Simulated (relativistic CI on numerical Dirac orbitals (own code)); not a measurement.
Calculated levels, Lv61+

Method of calculation: Dirac-Coulomb-Breit CI, orbitals from a KLI potential per configuration, model QED (radiative potential, 1s self-energy scaled to tabulated hydrogen-like ionisation energies up to Z = 110 and extrapolated), unscaled Slater integrals (own radial code, finite nucleus).

Configurations in the expansion (outside the closed core [Ar] 3d10): 4s²4p⁶4d¹⁰4f⁹, 4s²4p⁶4d⁹4f¹⁰, 4s²4p⁵4d¹⁰4f¹⁰, 4s²4p⁶4d¹⁰4f⁷5s², 4s4p⁶4d¹⁰4f¹⁰, 4p⁶4d¹⁰4f¹¹, 4p⁶4d¹⁰4f¹⁰5s, 4p⁶4d¹⁰4f⁹5s². Levels of other configurations are missing.

The lowest level is 4s²4p⁶4d¹⁰4f⁹ ⁴I°15/2, with 39 % of that term; Hund's rules for 4s²4p⁶4d¹⁰4f⁹ give ⁶H° with J = 15/2, of which the calculation keeps J, while another term leads.

```tsv
No.	Configuration	Term	J	E (eV)	%	Next component (%)
1	4s²4p⁶4d¹⁰4f⁹	⁴I°	15/2	0.0000	39	24 ⁶H°
2	4s²4p⁶4d¹⁰4f⁹	⁴F°	9/2	5.8716	32	26 ²G°
3	4s²4p⁶4d¹⁰4f⁹	⁴G°	11/2	8.4413	38	25 ²H°
4	4s²4p⁶4d¹⁰4f⁹	²P°	3/2	10.7163	28	24 ²D°
5	4s²4p⁶4d¹⁰4f⁹	²D°	5/2	18.6323	29	23 ²F°
6	4s²4p⁶4d¹⁰4f⁹	²F°	7/2	22.8986	31	22 ⁴D°
7	4s²4p⁶4d¹⁰4f⁹	⁶H°	13/2	45.4463	47	35 ⁴I°
8	4s²4p⁶4d¹⁰4f⁹	⁶H°	15/2	46.2978	41	23 ²L°
9	4s²4p⁶4d¹⁰4f⁹	⁶F°	11/2	49.6668	36	32 ⁴G°
10	4s²4p⁶4d¹⁰4f⁹	⁴F°	7/2	50.4096	33	25 ⁴G°
11	4s²4p⁶4d¹⁰4f⁹	⁴K°	17/2	51.1087	46	24 ⁴L°
12	4s²4p⁶4d¹⁰4f⁹	⁶F°	9/2	51.1717	25	23 ⁴G°
13	4s²4p⁶4d¹⁰4f⁹	⁴M°	21/2	51.7156	50	41 ²N°
14	4s²4p⁶4d¹⁰4f⁹	⁴L°	19/2	52.2516	47	30 ²M°
15	4s²4p⁶4d¹⁰4f⁹	⁴D°	1/2	53.5974	53	19 ⁶F°
16	4s²4p⁶4d¹⁰4f⁹	⁴D°	5/2	54.6670	44	21 ⁶F°
17	4s²4p⁶4d¹⁰4f⁹	⁴H°	13/2	56.5944	33	27 ²I°
18	4s²4p⁶4d¹⁰4f⁹	²I°	11/2	57.3736	26	25 ⁴G°
19	4s²4p⁶4d¹⁰4f⁹	²H°	9/2	57.9346	26	22 ⁴F°
20	4s²4p⁶4d¹⁰4f⁹	²K°	15/2	59.3092	44	21 ⁴I°
21	4s²4p⁶4d¹⁰4f⁹	⁴G°	5/2	59.6907	26	18 ²F°
22	4s²4p⁶4d¹⁰4f⁹	⁴P°	3/2	59.9680	29	24 ⁴F°
23	4s²4p⁶4d¹⁰4f⁹	²H°	9/2	60.9743	38	32 ²G°
24	4s²4p⁶4d¹⁰4f⁹	²F°	7/2	61.2321	38	13 ⁴D°
25	4s²4p⁶4d¹⁰4f⁹	²D°	3/2	62.4308	39	21 ⁴F°
26	4s²4p⁶4d¹⁰4f⁹	²F°	5/2	62.4683	34	22 ²D°
27	4s²4p⁶4d¹⁰4f⁹	⁴G°	7/2	64.1856	25	15 ⁶P°
28	4s²4p⁶4d¹⁰4f⁹	²H°	11/2	64.2962	40	17 ⁴I°
29	4s²4p⁶4d¹⁰4f⁹	²I°	13/2	65.0270	41	17 ⁴H°
30	4s²4p⁶4d¹⁰4f⁹	²L°	17/2	69.5710	45	24 ⁴K°
31	4s²4p⁶4d¹⁰4f⁹	²G°	7/2	71.1306	25	20 ²F°
32	4s²4p⁶4d¹⁰4f⁹	²H°	11/2	71.6655	35	19 ⁴H°
33	4s²4p⁶4d¹⁰4f⁹	²I°	13/2	72.0511	31	28 ²K°
34	4s²4p⁶4d¹⁰4f⁹	⁴G°	9/2	73.2844	38	24 ⁴F°
35	4s²4p⁶4d¹⁰4f⁹	²K°	15/2	74.4923	40	28 ⁴K°
36	4s²4p⁶4d¹⁰4f⁹	²H°	9/2	75.7128	37	27 ²G°
37	4s²4p⁶4d¹⁰4f⁹	⁴F°	7/2	76.4586	29	21 ⁴D°
38	4s²4p⁶4d¹⁰4f⁹	⁴D°	5/2	76.6820	33	20 ⁴P°
39	4s²4p⁶4d¹⁰4f⁹	⁴P°	3/2	76.9609	23	22 ⁴D°
40	4s²4p⁶4d¹⁰4f⁹	²F°	5/2	77.7539	34	18 ⁴F°
41	4s²4p⁶4d¹⁰4f⁹	²I°	11/2	79.9927	30	27 ²H°
42	4s²4p⁶4d¹⁰4f⁹	²I°	13/2	81.3613	46	29 ⁴I°
43	4s²4p⁶4d¹⁰4f⁹	²P°	3/2	82.8736	25	19 ⁴D°
44	4s²4p⁶4d¹⁰4f⁹	²P°	1/2	85.1481	57	41 ⁴D°
45	4s²4p⁶4d¹⁰4f⁹	²G°	7/2	86.9651	47	22 ⁴F°
```

Energies count from the lowest computed level; ° marks odd parity.

The mean weight of the leading LS term, summed over parents, in these 45 levels is 36 %, and that of the leading jj configuration (from the same eigenvectors) 97 %, so jj coupling describes them better and the LS labels are nominal.

At this charge energies of transitions that change n are usually good to better than 1 %, and those within a shell (Δn = 0) to a few per cent.

LS names give the leading component of a level, which can be under half, so a name can repeat, a term be missing and a line seem to break the LS rules.

Run time: the run behind this took 1.6 s (wall time) on one thread (processor not recorded).
